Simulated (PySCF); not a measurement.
Al(H)3(OMe2) (C2H9AlO), SMILES COC.[AlH3] (of its parts, which are bonded in the computed structure), neutral, multiplicity 1.

Geometry optimised at PBE0-D3(BJ)/def2-SVP.

These are PBE/def2-TZVP (PySCF) values and carry that method's errors.

The molecule is in vacuum.

| Quantity | Value |
|---|---|
| total energy | -398.97352 hartree |
| point group | Cs |
| highest occupied level | -6.12 eV |
| lowest empty level | -0.70 eV |
| orbital gap | 5.42 eV |
| dipole moment | 1.031 e·Å |
| quadrupole, principal values (traceless, Buckingham form, about the centre of nuclear charge) | -3.56, 0.72, 2.84 D·Å |
| mean static polarisability | 63.4 bohr³ (9.39 Å³) |
| polarisability, principal values | 58.4, 64.8, 67.0 bohr³ |
